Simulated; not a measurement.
C2H9NSi2 can be A, `C=N[SiH](C)[SiH3]`, or B, `C[Si]1(N)C[SiH2]1`.

Program: an electronic-structure code. Geometries: PBE0-D4/def2-TZVP. ΔE: electronic, gas phase. CBS: MP2 limit from def2 TZ/QZ plus the TZ coupled-cluster correction, frozen cores. DFT in def2-TZVPP. B3LYP here is the variant with VWN-RPA as its local correlation; programs differ in this. Each species was taken in one conformer, which may not be the lowest. Close contacts that the SMILES don't draw, and that count in the energies: H···Si 1.65 Å in `C[Si]1(N)C[SiH2]1`.

A:

```xyz
14

C     2.103   -0.925   -0.698
N     1.694   -0.022    0.076
Si    0.111    0.717    0.019
C    -0.931    0.215   -1.457
Si   -0.937    0.142    2.035
H     1.515   -1.349   -1.528
H     3.108   -1.347   -0.574
H     0.346    2.187   -0.016
H    -0.432    0.464   -2.397
H    -1.150   -0.855   -1.455
H    -1.885    0.749   -1.435
H    -1.114   -1.335    2.112
H    -2.286    0.770    2.110
H    -0.142    0.588    3.210
```

B:

Z-matrix (Å, degrees):
```
Si
N 1 1.705
C 1 1.813 2 116.1
C 1 1.852 2 111.7 3 145.7
Si 1 2.540 2 125.3 3 -58.9
H 1 1.653 2 105.2 3 -101.1
H 2 1.007 1 121.4 3 166.8
H 2 1.007 1 120.2 3 18.7
H 3 1.089 1 116.6 2 -2.9
H 3 1.088 1 115.8 2 130.8
H 4 1.091 1 110.0 2 177.7
H 4 1.092 1 111.2 2 58.0
H 4 1.093 1 110.1 2 -62.0
H 5 1.529 1 83.2 2 -161.7
```

**Question.** Which isomer does CCSD(T)/CBS put lower? Give the gap. (An estimate is asked.)

**Answer.** The calculation gave: B, by 7.7 kcal/mol.

**Question.** Give E(B) − E(A) in kcal/mol with PBE-D4, r2SCAN-D4, PBE0-D4, B3LYP, B3LYP-D4, CCSD(T)/def2-TZVPP, B2PLYP. (An estimate is asked.)

**Answer.** Computed: PBE-D4 -10.1, r2SCAN-D4 -9.1, PBE0-D4 -10.7, B3LYP -3.4, B3LYP-D4 -4.4, CCSD(T)/def2-TZVPP -6.4, B2PLYP -4.9. None reverses the order clearly.

Largest T1 diagnostic: 0.013.

In def2-TZVPP, CCSD(T) changes the Hartree–Fock value by −11.6 kcal/mol (the triples alone add −0.8 kcal/mol) and MP2 changes it by −14.3 kcal/mol. From PBE to PBE0 (25 % exact exchange), in def2-TZVPP and without D4, E(B) − E(A) moves by −0.8 kcal/mol.

Wall-clock times of runs on species here (14 atoms): PBE-D4/def2-TZVPP single point (2 runs), 3.9 to 5.5 s each; PBE0-D4/def2-TZVPP single point (2 runs), 4.2 to 7 s each; r2SCAN-D4/def2-TZVPP single point (2 runs), 6.5 to 10 s each; PBE0-D4/def2-TZVP relaxation (2 runs), 48 to 65 s each; PBE0-D4/def2-TZVP vibrational analysis, 5.2 min; CCSD(T)/def2-TZVPP single point (2 runs), 7.9 to 22 min each. They ran on 4 threads of Arm Neoverse N1 or Intel Xeon Platinum 8375C. The hosts were shared, so the times are rough. The program was a development build.
